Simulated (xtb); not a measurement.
Species: CH₅NSi, SMILES `N[C][SiH3]` (charge 0, multiplicity 1).

Give a relaxed geometry from GFN2-xTB run with xtb 6.7.1.

This is not unique; one that fits is the end point of this relaxation (other conformers can exist; outside a Z-matrix the atoms follow the SMILES, hydrogens last).
Cartesian coordinates (Å) in one orientation:
```xyz
8

N      1.536     0.274     0.258
C      0.455    -0.191     0.797
Si    -1.159    -0.227    -0.142
H      2.400     0.283     0.794
H      1.641     0.653    -0.689
H     -2.084     0.571     0.664
H     -1.229     0.270    -1.529
H     -1.560    -1.634    -0.152
```
